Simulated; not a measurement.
Consider the atomization: `O[SiH2]C=S` → C• + 4 H• + O• + S• + Si•.

Calculated with an electronic-structure code (gas phase, PBE0-D4/def2-TZVP geometries, no zero-point term in ΔE). CCSD(T)/CBS adds triple-zeta CCSD(T) − MP2 to the extrapolated MP2 energy (def2 sets, frozen cores). This one scheme is used for every species, atoms too. Functionals use def2-TZVPP. HSE06 is defined as in plane-wave codes. Open shells (•) are unrestricted, without spin–orbit coupling. Spin–orbit coupling would lower the free atoms: a little for C, O, S, Si. One conformer a species, not always the lowest.

| level | ΔE (eV) |
| --- | --- |
| r2SCAN-D4 | 29.36 |
| HSE06-D4 | 29.14 |
| CAM-B3LYP-D4 | 29.26 |
| LC-ωPBE | 28.84 |
| CCSD(T)/def2-SVP | 27.08 |
| SCS-MP2/def2-TZVPP | 28.90 |
| CCSD/def2-TZVPP | 27.92 |
| HF/def2-QZVPP | 20.63 |

(1) What does CCSD(T)/CBS give? (Best estimate.)

Largest T1 diagnostic among the species: 0.015.

Results:

(1) Computed: +29.41 eV. The listed levels differ from it by -0.05, -0.27, -0.15, -0.57, -2.33, -0.51, -1.49, -8.78 eV.

In def2-TZVPP, CCSD(T) changes the Hartree–Fock value by +7.91 eV (the triples alone add +0.56 eV) and MP2 changes it by +8.48 eV; breaking electron pairs costs correlation energy, which Hartree–Fock lacks. From PBE to PBE0 (25 % exact exchange), in def2-TZVPP and without D4, ΔE moves by −0.64 eV: exact exchange takes away binding that semilocal exchange gives to molecules. The D4 term adds +0.30 eV with B3LYP and +0.15 eV with PBE0; it sums over pairs of atoms, weighted by their polarisabilities, and B3LYP, whose exchange is more repulsive, gets the larger term.

B3LYP here is the variant with VWN-RPA as its local correlation; programs differ in this.

For atomizations the MP2-based limit and the directly extrapolated one differ by several kJ/mol either way, and by 10 to 25 for some Ge, Se and Sn compounds, so smaller differences from it don't rank the levels.

Wall-clock times of runs on species here (8 atoms): LC-wPBE/def2-TZVPP single point, 3.4 s; PBE0-D4/def2-TZVPP single point, 3.6 s; B3LYP-D4/def2-TZVPP single point, 6 s; r2SCAN-D4/def2-TZVPP single point, 7.5 s; PBE0-D4/def2-TZVP relaxation, 33 s; PBE0-D4/def2-TZVP vibrational analysis, 2.2 min. They ran on 2 threads of Arm Neoverse V1. The hosts were shared with other jobs. The program was a development build.
